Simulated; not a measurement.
W(CMe)(NH2)3 (C2H9N3W). Total charge 0; triplet. Geometry r2SCAN-D4/def2-SVP, that of the neutral singlet; atoms count from 1.

```xyz
15

W     0.453   -0.577    0.041
C    -0.630    0.803   -0.057
C    -1.539    1.960   -0.140
H    -1.325    2.701    0.651
H    -1.447    2.479   -1.111
H    -2.595    1.655   -0.029
N    -0.194   -1.739   -1.413
H     0.238   -2.641   -1.619
H    -0.962   -1.580   -2.059
N     0.130   -1.250    1.866
H     0.622   -2.065    2.237
H    -0.504   -0.889    2.573
N     2.222    0.241   -0.256
H     3.080   -0.313   -0.259
H     2.451    1.216   -0.424
```

In the def2 sets W takes a core potential; there is no spin–orbit coupling. At PBE0-D4/def2-TZVP a singlet of charge 0 lies 3.73 eV below the triplet at the same geometry.

Q: Estimate the Mulliken populations from the PBE0/def2-TZVP orbitals of the program.

A: 
```
atom  charge (e)  spin (α − β)  d electrons
  W1        1.09          0.97         3.81
  C2       -0.28          0.90            –
  C3       -0.33         -0.06            –
  H4        0.14          0.06            –
  H5        0.14          0.02            –
  H6        0.14          0.02            –
  N7       -0.77         -0.03            –
  H8        0.23          0.02            –
  H9        0.23          0.04            –
 N10       -0.78          0.03            –
 H11        0.22          0.00            –
 H12        0.25          0.00            –
 N13       -0.78          0.03            –
 H14        0.22          0.00            –
 H15        0.25          0.00            –
```
Mulliken values depend strongly on the basis.

Q: Where does the spin sit?

A: Summed by element: W 0.97, C 0.84, H 0.17, N 0.02, of 2 unpaired in all. Largest on single atoms: W1 0.97, C2 0.90, H4 0.06.

Q: And the Mayer bond orders between heavy atoms (over 0.3)?

A: W1–C2 1.91 (1.76 Å); W1–N7 1.15 (1.97 Å); W1–N10 1.07 (1.97 Å); W1–N13 1.07 (1.97 Å); C2–C3 0.97 (1.47 Å).
